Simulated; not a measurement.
Basis-set extrapolation for `C=C[SiH]1CN1` (PBE0-D4/def2-TZVP geometry, frozen core). Multiplicity 1, RHF reference.

|  | def2-TZVPP | def2-QZVPP |
| --- | --- | --- |
| HF | -461.080523 | -461.097740 |
| MP2 correlation | -0.819020 | -0.873812 |
| CCSD(T) correlation | -0.900739 | not run |

Energies in hartree. Use E(X) = E(∞) + A·exp(−7.88·√X) for Hartree–Fock and E(X) = E(∞) + B·X^(−2.97) for correlation, with X = 3 and 4, and add CCSD(T) minus MP2 of the smaller set to the MP2 limit.

Problem. What is the CCSD(T) energy at the basis-set limit?

Solution. HF limit: -461.097740 + (-0.017217) × 0.13774 = -461.10011. MP2 limit: -0.873812 + (-0.054792) × 0.74074 = -0.91440. Higher-order term: -0.900739 − (-0.819020) = -0.08172. Total: -462.09623 hartree, 301.8 kJ/mol below CCSD(T)/def2-TZVPP.

Wall times of runs on this molecule (12 atoms): PBE0-D4/def2-TZVPP single point, 2.3 s; CCSD(T)/def2-TZVPP single point, 87 s. They ran on 4 threads of Intel Xeon Platinum 8488C. The hosts were shared, and the program was a development build.
